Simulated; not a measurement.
A set of 12 reactions (hydrogenolysis), with CCSD(T)/CBS values in kJ/mol:

| reaction | ΔE |
| --- | --- |
| `[SH][GeH3]` + H₂ → GeH₄ + H₂S | 22.5 |
| `BN[SiH]1CN1` + H₂ → `C1N[SiH2]1` + `BN` | 37.9 |
| `C=C[SiH2][SiH](O)O` + H₂ → `C=C[SiH2][SiH2]O` + H₂O | 86.6 |
| `C[SiH2][Al]([CH3])[Cl]` + H₂ → `[CH3][AlH][Cl]` + `C[SiH3]` | -17.2 |
| `BCC(C)O` + H₂ → `BCCO` + CH₄ | -49.4 |
| `C[CH](C)[AlH][SH]` + H₂ → `C[CH2][AlH][SH]` + CH₄ | -76.7 |
| `CC#CBO` + H₂ → `BC#CC` + H₂O | 113.9 |
| `[NH2][GeH]([OH])[CH2]F` + H₂ → `[NH2][GeH2][OH]` + `CF` | -35.6 |
| `B[SiH]1BO1` + H₂ → `B1O[SiH2]1` + BH₃ | -17.1 |
| `OCN[SiH3]` + H₂ → `CN[SiH3]` + H₂O | -79.0 |
| `[OH][Sn]([OH])([F])[F]` + H₂ → `[OH][SnH]([F])[F]` + H₂O | -6.5 |
| `N[SiH2]CF` + H₂ → `FC[SiH3]` + NH₃ | 28.8 |

Calculated with an electronic-structure code (gas phase, PBE0-D4/def2-TZVP geometries, no zero-point term in ΔE). CBS: MP2 limit from def2 TZ/QZ plus the TZ coupled-cluster correction, frozen cores. This one scheme is used for every species. DFT in def2-TZVPP. B3LYP here is the variant with VWN-RPA as its local correlation; programs differ in this. def2 core potentials past Kr. For Ge, Sn outer-core shells are correlated without core-valence functions, which leaves a few kJ/mol of doubt a bond. Scalar relativity is left out up to krypton. One conformer a species, not always the lowest.

Question: Give the mean, mean absolute and largest difference (level minus CCSD(T)/CBS, kJ/mol) for: r2SCAN-D4, B3LYP-D4, ωB97X-V, ωB97M-V, r2SCAN, PBE0, HF/def2-TZVPP, SCS-MP2/def2-TZVPP, CCSD/def2-TZVPP, CCSD(T)/def2-TZVPP, HF/def2-QZVPP, SCS-MP2/def2-QZVPP, MP2/CBS(def2), CCSD/CBS(def2). (Best estimate.)

Answer: the program gave:
```
             level   mean  mean absolute  largest
         r2SCAN-D4    3.9            5.0     16.5
          B3LYP-D4   -0.2            3.0      6.8
           ωB97X-V   -1.1            3.2      8.4
           ωB97M-V   -0.7            3.4     -7.8
            r2SCAN    2.5            4.6     15.5
              PBE0   -4.8            6.9    -13.0
     HF/def2-TZVPP  -19.1           19.1    -38.5
SCS-MP2/def2-TZVPP   -1.6            3.4    -13.5
   CCSD/def2-TZVPP   -5.2            5.2     -9.9
CCSD(T)/def2-TZVPP   -0.9            2.1      3.8
     HF/def2-QZVPP  -19.2           19.2    -38.7
SCS-MP2/def2-QZVPP   -1.2            3.3    -12.2
     MP2/CBS(def2)    3.6            4.5      8.5
    CCSD/CBS(def2)   -4.3            4.3     -7.6
```

The largest T1 diagnostic in the set is 0.021, for `B[SiH]1BO1` (customary mark 0.02).

CCSD(T)/CBS is a level of theory with its own doubt, and the functionals carry their triple-zeta basis error, so these figures describe this set and don't rank the functionals.

Wall-clock times of runs on species here (2 to 14 atoms): PBE0-D4/def2-TZVPP single point (33 runs), 0.05 to 8.5 s each on 2 to 4 threads, plus one NVIDIA H100 GPU for one of the runs; r2SCAN-D4/def2-TZVPP single point (33 runs), 0.2 to 14 s each on 2 to 4 threads, plus one NVIDIA H100 GPU for one of the runs; wB97X-V/def2-TZVPP single point (33 runs), 0.15 to 22 s each on 2 to 4 threads, plus one NVIDIA H100 GPU for one of the runs; CCSD(T)/def2-QZVPP single point (9 runs), 0.15 to 33 s each on 2 threads; PBE0-D4/def2-TZVP relaxation (33 runs), 0.15 s to 1.7 min each on 2 to 4 threads, plus one NVIDIA H100 GPU for one of the runs; PBE0-D4/def2-TZVP vibrational analysis (28 runs), 0.15 s to 6.4 min each on 2 to 4 threads. They ran on various AMD EPYC, Arm Neoverse and Intel Xeon processors (where recorded). Some hosts and some GPUs were shared, and the program was a development build.
